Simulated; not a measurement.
Species: the nobelium ion No+. Configuration: [Rn] 5f14 7s1. All-electron calculation, scalar-relativistic Kohn-Sham, PBE, spin-polarised, spherical densities, finite nucleus; open shells are filled with parallel spins first (spin-orbit coupling, left out, can overturn this in heavy ions); Fermi nuclear charge, rms radius 5.9 fm (estimated from 0.836 A^(1/3) + 0.57 fm). Program: a radial shooting solver on a logarithmic mesh with Libxc functionals.

Unscreened Slater integrals over Kohn-Sham orbitals (cm^-1). They are taken over the spin-up orbitals.

integral,value
"F0(7s,7s)",58183
"F0(7s,5f)",73936
"G3(7s,5f)",3804.3
"F0(7s,6p)",71445
"G1(7s,6p)",7853.0
"F0(7s,6s)",73233
"G0(7s,6s)",2606.2
"F0(5f,5f)",190990
"F2(5f,5f)",93317
"F4(5f,5f)",60628
"F6(5f,5f)",44437
"F0(5f,6p)",145090
"F2(5f,6p)",61220
"G2(5f,6p)",38808
"G4(5f,6p)",28512
"F0(5f,6s)",173070
"G3(5f,6s)",52148
"F0(6p,6p)",126540
"F2(6p,6p)",68691
"F0(6p,6s)",140760
"G1(6p,6s)",83783
"F0(6s,6s)",163530

The run behind this took 0.39 s on one thread (processor not recorded).
